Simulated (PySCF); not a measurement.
## Nuclear repulsion and electron count by hand

System: BeCl$_{2}$, triplet, at a GFN2-xTB geometry (such geometries of metal compounds can be far from the true shape) (a higher spin typed on purpose: for a closed-shell molecule this is an excited state). Level: PySCF with BHANDHLYP/def2-SVPD. Sums are taken with unrounded values, so a last digit can differ.

Coordinates (Å):

```
atom         x         y         z
----  --------  --------  --------
Be1    0.85852  -0.70764   0.71423
Cl2    0.82810   0.31175  -0.97444
Cl3   -1.03010  -0.14525   0.80638
```

Task: Work out the nuclear repulsion energy and the numbers of alpha and beta electrons.

Result: In atomic units each pair adds Z_i Z_j / r_ij, with r in bohr (1 bohr = 0.529177 Å).
| pair | r (Å) | r (bohr) | Z_i Z_j | term (Eh) |
|---|---|---|---|---|
| Be1-Cl2 | 1.9727 | 3.7279 | 68 | 18.2407 |
| Be1-Cl3 | 1.9727 | 3.7279 | 68 | 18.2407 |
| Cl2-Cl3 | 2.6140 | 4.9398 | 289 | 58.5047 |
The sum is 94.9861 Eh; PySCF gives 94.9861 Eh. The atomic numbers add up to 38, so at charge +0 there are 38 electrons; multiplicity 3 means 2 unpaired, so 20 alpha and 18 beta.
